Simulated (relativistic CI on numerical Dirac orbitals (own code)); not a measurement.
## Ds XXXIV: sensitivity of the levels to the model

Base calculation: Dirac-Coulomb-Breit CI, KLI orbitals optimised for each configuration, model QED, unscaled Slater integrals.

CI space (outside the closed core [Kr] 4d10 4f14): 5s2 5p6 5d9, 5s2 5p6 5d8 5f, 5s2 5p5 5d10, 5s2 5p6 5d8 6s, 5s2 5p6 5d8 5g, 5s2 5p5 5d9 5f, 5s 5p6 5d10, 5s2 5p6 5d7 5f 6s, 5s2 5p6 5d8 6p, 5s2 5p5 5d9 5g, 5s 5p6 5d9 5f, 5s2 5p6 5d7 6s 6p, 5s2 5p6 5d8 6d, 5s2 5p5 5d9 6s, 5s2 5p6 5d7 6s2, 5s2 5p6 5d6 5f 6s2, 5s2 5p6 5d6 5g 6s2, 5s2 5p5 5d7 5f 6s2. Double excitations out of closed p, d and f shells are left out; levels of such configurations are missing from the list, as are those of other unlisted configurations, and high levels can miss mixing partners.

The lowest level and the first level of each name with at least 55 % of one term (blank where a level has no safe partner in the second run):

| Level | Base (cm⁻¹) | Shift (cm⁻¹) |
| --- | --- | --- |
| 5s2 5p6 5d9 2D_5/2 | 0 | 0 |
| 5s2 5p6 5d9 2D_3/2 | 268850 | -484 |
| 5s2 5p6 5d8 5f 4I°_15/2 | 1610977 | +309 |
| 5s2 5p6 5d8 5f 4H°_13/2 | 1624923 | +306 |
| 5s2 5p6 5d8 5f 4F°_3/2 | 1788014 | +56 |
| 5s2 5p6 5d8 5f 4I°_11/2 | 1820173 | +56 |
| 5s2 5p6 5d8 6s 4F_9/2 | 1824347 | -6418 |
| 5s2 5p6 5d8 5f 2K°_13/2 | 1836915 | +54 |
| 5s2 5p6 5d8 6s 2F_7/2 | 1843017 | -6414 |
| 5s2 5p6 5d8 5f 2K°_15/2 | 1900068 | -170 |

At this charge energies of transitions that change n are usually good to better than 1 %, and those within a shell (Δn = 0) to a few per cent.

(1) One thing was changed in a second run, which moved the levels as shown. Which?
A. QED terms removed
B. Breit term removed
C. configuration mixing switched off
D. P86 correlation estimate

Results:

(1) A. QED terms removed. QED shifts follow the density of s (and p1/2) electrons at the nucleus, so configurations move by their count of such electrons; where none moves, the smaller shifts of p3/2 electrons and of j = l + 1/2 against j = l − 1/2 set the pattern.

LS names give the leading component of a level, which can be under half, so a name can repeat, a term be missing and a line seem to break the LS rules.

Of two timed runs behind this, the shorter needed 4 s of wall time and the longer 4.6 s, on one thread of Arm Neoverse N1. The hosts were shared with other jobs.
